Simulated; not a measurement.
All-electron atom: Sm4+ in [Xe] 4f3 6s1 (not the ground configuration).

Calculated with a radial shooting solver on a logarithmic mesh with Libxc functionals: scalar-relativistic Kohn-Sham, PW91, spin-polarised, spherical densities, point nucleus; open shells are filled with parallel spins first (spin-orbit coupling, left out, can overturn this in heavy ions).

Energy parts (hartree):
total: -10424.5693
kinetic: 11144.9017
electron-nucleus: -25242.8356
Hartree: 3907.4321
exchange-correlation: -234.0675

Orbitals (lengths in bohr, moments of r in powers of bohr):
orbital,occ.,eigenvalue (hartree),<r>
1s up,1,-1717.982,0.02274
1s down,1,-1717.981,0.02274
2s up,1,-282.7812,0.09701
2s down,1,-282.7798,0.09701
2p up,3,-252.5013,0.08548
2p down,3,-252.5001,0.08548
3s up,1,-63.98207,0.2550
3s down,1,-63.93628,0.2549
3p up,3,-54.51882,0.2534
3p down,3,-54.47332,0.2533
3d up,5,-41.69757,0.2311
3d down,5,-41.66228,0.2310
4s up,1,-14.69700,0.5756
4s down,1,-14.58796,0.5756
4p up,3,-11.56267,0.6076
4p down,3,-11.45452,0.6077
4d up,5,-7.15996,0.6576
4d down,5,-7.05339,0.6582
4f up,3,-2.37390,0.8003
4f down,0,-2.27425,0.8086
5s up,1,-3.49606,1.310
5s down,1,-3.44070,1.317
5p up,3,-2.63969,1.473
5p down,3,-2.59376,1.480
6s up,1,-1.26462,2.820
6s down,0,-1.22069,2.802

The highest occupied level is 6s up at -34.412 eV. The configuration is held as typed, so some empty levels lie below it. Spin moment in Bohr magnetons: 4. Summed over all electrons, <r^2> = 39.31 bohr^2, which gives a Langevin (diamagnetic) susceptibility term of -31.1 x 10^-6 cm^3/mol.

Timing: the calculation behind this took 0.36 s (wall time) on one thread (processor not recorded).
